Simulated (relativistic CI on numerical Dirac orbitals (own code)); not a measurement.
**Level scheme of Cm⁹²⁺**

These numbers are calculated, not measured: Dirac-Coulomb-Breit CI, orbitals from a KLI potential per configuration, model QED (radiative potential, 1s self-energy scaled to tabulated hydrogen-like ionisation energies), unscaled Slater integrals (own radial code, finite nucleus).

CI space (outside the closed core 1s2): 2s², 2s2p, 2p², 2p3s, 2p3p, 2s3s, 2s3p, 2s3d, 2s4s, 2s4p, 2s4d, 2s4f, 3s², 3s3p, 3p². Levels of other configurations are missing.

| No. | Configuration | Term | J | E (Ry) | % | Next component (%) | Landé g | Lifetime (s) |
| --- | --- | --- | --- | --- | --- | --- | --- | --- |
| 1 | 2s² | ¹S | 0 | 0.00 | 99 | 1 2p² ³P |  |  |
| 2 | 2s2p | ³P° | 0 | 20.85 | 100 |  |  |  |
| 3 | 2s2p | ³P° | 1 | 23.87 | 68 | 32 ¹P° | 1.246 | 9.20e-11 |
| 4 | 2p² | ³P | 0 | 56.82 | 67 | 32 ¹S |  | 6.86e-12 |
| 5 | 2s2p | ³P° | 2 | 395.33 | 100 |  | 1.429 | 1.76e-12 |
| 6 | 2s2p | ¹P° | 1 | 404.95 | 68 | 32 ³P° | 1.103 | 5.18e-15 |
| 7 | 2p² | ³P | 1 | 426.31 | 100 |  | 1.444 | 6.84e-15 |
| 8 | 2p² | ¹D | 2 | 427.43 | 66 | 34 ³P | 1.098 | 7.13e-15 |
| 9 | 2p² | ³P | 2 | 802.73 | 66 | 34 ¹D | 1.267 | 3.51e-15 |
| 10 | 2p² | ¹S | 0 | 809.95 | 67 | 33 ³P |  | 3.30e-15 |
| 11 | 2s3s | ³S | 1 | 1520.74 | 100 |  | 1.934 | 7.81e-16 |
| 12 | 2s3s | ¹S | 0 | 1524.91 | 99 |  |  | 9.39e-16 |
| 13 | 2s3p | ³P° | 1 | 1529.79 | 66 | 33 ¹P° | 1.266 | 5.83e-16 |
| 14 | 2s3p | ³P° | 0 | 1530.06 | 100 |  |  | 6.30e-14 |
| 15 | 2p3s | ³P° | 0 | 1545.69 | 100 |  |  | 1.02e-15 |
| 16 | 2p3s | ³P° | 1 | 1545.93 | 66 | 33 ¹P° | 1.268 | 8.72e-16 |
| 17 | 2p3p | ³D | 1 | 1550.85 | 74 | 22 ¹P | 0.599 | 3.72e-16 |
| 18 | 2p3p | ³P | 0 | 1557.56 | 67 | 33 ¹S |  | 3.67e-16 |
| 19 | 2s3p | ³P° | 2 | 1641.16 | 100 |  | 1.456 | 2.39e-14 |
| 20 | 2s3p | ¹P° | 1 | 1641.92 | 67 | 33 ³P° | 1.154 | 6.11e-16 |
| 21 | 2s3d | ³D | 1 | 1644.31 | 100 |  | 0.488 | 1.74e-16 |
| 22 | 2s3d | ³D | 2 | 1644.64 | 64 | 36 ¹D | 1.061 | 1.65e-16 |
| 23 | 2p3p | ³D | 2 | 1664.67 | 50 | 32 ¹D | 1.119 | 8.87e-16 |
| 24 | 2p3p | ³P | 1 | 1664.91 | 49 | 30 ³S | 1.487 | 8.50e-16 |
| 25 | 2s3d | ³D | 3 | 1670.96 | 100 |  | 1.296 | 2.05e-16 |
| 26 | 2s3d | ¹D | 2 | 1672.77 | 62 | 36 ³D | 1.048 | 2.06e-16 |
| 27 | 2p3s | ³P° | 2 | 1924.09 | 100 |  | 1.442 | 1.12e-15 |
| 28 | 2p3s | ¹P° | 1 | 1925.12 | 67 | 33 ³P° | 1.095 | 6.49e-16 |
| 29 | 2p3p | ³D | 2 | 1931.90 | 49 | 33 ¹D | 1.110 | 3.67e-16 |
| 30 | 2p3p | ³P | 1 | 1931.94 | 51 | 29 ³S | 1.426 | 3.67e-16 |
| 31 | 2s4s | ³S | 1 | 2033.44 | 99 |  | 1.939 | 1.11e-15 |
| 32 | 2s4s | ¹S | 0 | 2034.68 | 98 | 1 2p3p ¹S |  | 1.51e-15 |
| 33 | 2s4p | ³P° | 1 | 2037.00 | 67 | 33 ¹P° | 1.276 | 8.98e-16 |
| 34 | 2s4p | ³P° | 0 | 2037.06 | 100 |  |  | 2.39e-15 |
| 35 | 2p3p | ³D | 3 | 2041.63 | 100 |  | 1.287 | 7.42e-16 |
| 36 | 2p3p | ¹P | 1 | 2041.83 | 55 | 37 ³S | 1.296 | 7.91e-16 |
| 37 | 2p3p | ³P | 2 | 2045.04 | 66 | 34 ¹D | 1.285 | 7.11e-16 |
| 38 | 2p3p | ¹S | 0 | 2048.43 | 66 | 32 ³P |  | 6.51e-16 |
| 39 | 2s4p | ³P° | 2 | 2083.23 | 100 |  | 1.465 | 5.72e-15 |
| 40 | 2s4p | ¹P° | 1 | 2083.48 | 67 | 33 ³P° | 1.170 | 9.91e-16 |
| 41 | 2s4d | ³D | 1 | 2084.46 | 100 |  | 0.503 | 3.87e-16 |
| 42 | 2s4d | ³D | 2 | 2084.60 | 63 | 37 ¹D | 1.069 | 3.86e-16 |
| 43 | 2s4d | ³D | 3 | 2095.86 | 100 |  | 1.306 | 4.71e-16 |
| 44 | 2s4d | ¹D | 2 | 2096.45 | 63 | 37 ³D | 1.060 | 4.66e-16 |
| 45 | 2s4f | ³F° | 3 | 2096.60 | 58 | 42 ¹F° | 1.020 | 8.82e-16 |
| 46 | 2s4f | ³F° | 2 | 2096.68 | 100 |  | 0.664 | 8.81e-16 |
| 47 | 2s4f | ³F° | 4 | 2101.97 | 100 |  | 1.226 | 9.33e-16 |
| 48 | 2s4f | ¹F° | 3 | 2102.12 | 58 | 42 ³F° | 1.031 | 9.36e-16 |

Energies count from the lowest computed level; ° marks odd parity; lifetimes are radiative, by E1, M1, E2, M2 decay to levels of this space only; some are left blank where a channel outside the calculation adds to the decay or the decay crosses a small, uncertain gap.

The mean weight of the leading LS term, summed over parents, in these 48 levels is 79 %, and that of the leading jj configuration (from the same eigenvectors) 100 %, so jj coupling describes them better and the LS labels are nominal.

At this charge energies of transitions that change n are usually good to better than 1 %, and those within a shell (Δn = 0) to a few per cent.

LS names give the leading component of a level, which can be under half, so a name can repeat, a term be missing and a line seem to break the LS rules.

Run time: the calculation behind this took 0.91 s of wall time on one thread (processor not recorded).
